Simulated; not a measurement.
The numbers below are computed, except where a source is named.
The francium ion Fr+, [Rn]. Level of theory: non-relativistic Kohn-Sham, exchange-only B88, spin-polarised, spherical densities, point nucleus (a radial shooting solver on a logarithmic mesh with Libxc functionals). Every spin shell is full or empty, so the densities are truly spherical. Functionals are evaluated on that one density, not self-consistently. Rank these orbital-free kinetic functionals by their error against the exact value of the orbitals, and give that value: Thomas-Fermi, von Weizsacker, TF + vW/9, TF + vW/5, LC94, APBEK, revAPBEK, Perdew 92, Pearson, PG1, DePristo-Kress, Ernzerhof.

Answer. Exact: 22475.8 hartree. From best to worst, with 100 (|E| - |E exact|)/|E exact| (equal figures are ties): LC94 +0.04, APBEK +0.06, DePristo-Kress -0.19, revAPBEK +0.19, Ernzerhof -0.45, Perdew 92 -0.65, TF + vW/9 -0.65, Pearson -0.80, TF + vW/5 +2.40, Thomas-Fermi -4.48, PG1 +12.02, von Weizsacker -65.59.

The calculation behind this took 0.43 s on one thread (processor not recorded).
